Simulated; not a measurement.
Question: Cm II, 95 electrons, occupied as [Rn] 5f7 7s2. Method: Dirac Kohn-Sham, PBE, spin-unpolarised, spherical densities, finite nucleus; open shells fill j = l - 1/2 first; Fermi nuclear charge, rms radius 5.8153 fm; computed with a radial shooting solver on a logarithmic mesh with Libxc functionals. Some entries of the table are withheld. Estimate them.

orbital,occ.,eigenvalue (hartree),<r> (bohr),r(max) (bohr)
1s1/2,2,-4717.465,0.01281,0.007512
2s1/2,2,-895.9273,0.05290,0.04546
2p1/2,2,(1),0.04254,0.03201
2p3/2,4,(2),0.05333,0.04148
3s1/2,2,-229.5388,0.1380,0.1286
3p1/2,2,-215.7862,0.1292,0.1186
3p3/2,4,-175.2121,0.1486,0.1373
3d3/2,4,-153.3382,0.1278,0.1053
3d5/2,6,-145.3092,0.1334,0.1102
4s1/2,2,-60.21496,0.2987,0.2856
4p1/2,2,-53.88373,0.2961,0.2810
4p3/2,4,-43.07888,0.3337,0.3167
4d3/2,4,-32.99038,0.3287,0.3038
4d5/2,6,-31.03224,0.3397,0.3138
4f5/2,6,-17.74974,0.3250,0.2643
4f7/2,8,-17.22108,0.3303,0.2686
5s1/2,2,-13.91362,0.6143,0.5867
5p1/2,2,-11.36677,0.6354,0.6007
5p3/2,4,-8.67904,0.7151,0.6732
5d3/2,4,-4.93264,0.7901,0.7193
5d5/2,6,-4.53138,0.8178,0.7425
6s1/2,2,(3),1.348,(4)
6p1/2,2,-1.56558,1.499,1.341
6p3/2,4,-1.12749,1.746,1.541
5f5/2,6,-0.54626,1.209,0.9115
5f7/2,1,-0.49510,1.247,0.9299
7s1/2,2,-0.38492,3.488,3.088
6d3/2,0,-0.33445,2.668,2.099
6d5/2,0,-0.30720,2.819,2.213
7p1/2,0,-0.24898,4.255,3.714
7p3/2,0,-0.20503,4.869,4.282

Answer: 
(1) 2p1/2 eigenvalue (hartree): -866.3215
(2) 2p3/2 eigenvalue (hartree): -692.1656
(3) 6s1/2 eigenvalue (hartree): -2.32064
(4) 6s1/2 r(max) (bohr): 1.236

Run time: the run behind this took 0.5 s (wall time) on one thread (processor not recorded).
